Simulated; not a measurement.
Wavefunction ladder for C$_{2}$H$_{5}$AlO (`[CH3][AlH][CH]=O`)

Cartesian coordinates in Å:
```
C -0.830 0.387 -1.204
Al -0.351 -0.592 0.402
C 1.391 -0.066 1.310
O 2.008 0.874 0.856
H -0.852 -0.277 -2.075
H -0.118 1.190 -1.407
H -1.831 0.823 -1.123
H -1.235 -1.757 1.031
H 1.819 -0.582 2.209
```

Total charge 0; spin multiplicity 1. Geometry: relaxed with PBE0-D4/def2-TZVP. It is one conformer, not always the lowest. Frozen core, restricted reference, the Gaussian-basis code of the program. CBS rows extrapolate triple and quadruple zeta; past MP2 they add the triple-zeta difference.

```json
{"basis": "def2-SVP", "HF (Eh)": "-395.20020", "MP2 corr.": "-0.51612", "CCSD corr.": "?", "(T)": "-0.01683", "CCSD(T) total": "?"}
{"basis": "def2-TZVPP", "HF (Eh)": "?", "MP2 corr.": "?", "CCSD corr.": "-0.67419", "(T)": "-0.02741", "CCSD(T) total": "?"}
{"basis": "def2-QZVPP", "HF (Eh)": "-395.48053", "MP2 corr.": "-0.68697", "CCSD corr.": "–", "(T)": "–", "CCSD(T) total": "–"}
{"basis": "CBS(def2)", "HF (Eh)": "?", "MP2 corr.": "-0.72087", "CCSD corr.": "-0.75385", "(T)": "as TZ", "CCSD(T) total": "?"}
```

**Question.** Fill in the withheld values. (Best estimate.)

**Answer.** Computed: def2-SVP CCSD corr.: -0.55597; def2-SVP CCSD(T) total: -395.77300; def2-TZVPP HF (Eh): -395.46615; def2-TZVPP MP2 corr.: -0.64120; def2-TZVPP CCSD(T) total: -396.16775; CBS(def2) HF (Eh): -395.48251; CBS(def2) CCSD(T) total: -396.26377.

Wall times of runs on this molecule (9 atoms): PBE0-D4/def2-SVP single point, 1.2 s; CCSD(T)/def2-SVP single point, 2.8 s; PBE0-D4/def2-QZVPP single point, 9 s; MP2/def2-QZVPP single point, 20 s; CCSD(T)/def2-TZVPP single point, 69 s; PBE0-D4/def2-TZVP vibrational analysis, 2.2 min. They ran on 2 threads of Arm Neoverse V1. The hosts were shared with other jobs. The program was a development build.
